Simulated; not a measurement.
Reaction (redistribution): `[CH3][Zn][NH2]` + `Cl[Si]Br` → `[NH2][Zn][Br]` + `C[Si]Cl`

Calculated with an electronic-structure code (gas phase, PBE0-D4/def2-TZVP geometries, no zero-point term in ΔE). CBS: MP2 limit from def2 TZ/QZ plus the TZ coupled-cluster correction, frozen cores. For Br outer-core shells are correlated without core-valence functions, which leaves a few kJ/mol of doubt a bond. Scalar relativity is left out up to krypton. One conformer a species, not always the lowest.

```csv
species,CCSD(T)/CBS(def2) energy (Eh)
`[CH3][Zn][NH2]`,-1874.15341
`Cl[Si]Br`,-3322.23177
`[NH2][Zn][Br]`,-4407.67573
`C[Si]Cl`,-788.72093
```

Task: Work out ΔE.

Result: ΔE = (-4407.67573) + (-788.72093) − (-1874.15341) − (-3322.23177) = -0.01148 Eh = -30.1 kJ/mol.

Largest T1 diagnostic among the species: 0.014.

From r2SCAN to r2SCAN0 (25 % exact exchange), in def2-TZVPP and without D4, ΔE moves by −9.7 kJ/mol. In def2-TZVPP, CCSD(T) changes the Hartree–Fock value by +38.0 kJ/mol (the triples alone add +6.5 kJ/mol) and MP2 by +46.5 kJ/mol. Leaving LDA and LC-ωPBE aside and taking each functional with its dispersion term where it has one, the values, not all of them listed here, spread over 27.7 kJ/mol, from BHLYP-D4 to BLYP-D4.

Wall-clock times of runs on species here (3 to 8 atoms): LC-wPBE/def2-TZVPP single point (3 runs), 0.95 to 7.5 s each; PBE0-D4/def2-TZVP vibrational analysis (4 runs), 12 to 89 s each. They ran on 2 to 4 threads of Arm Neoverse V1 or Arm Neoverse V2 (where recorded). Some hosts were shared, so the times are rough. The program was a development build.
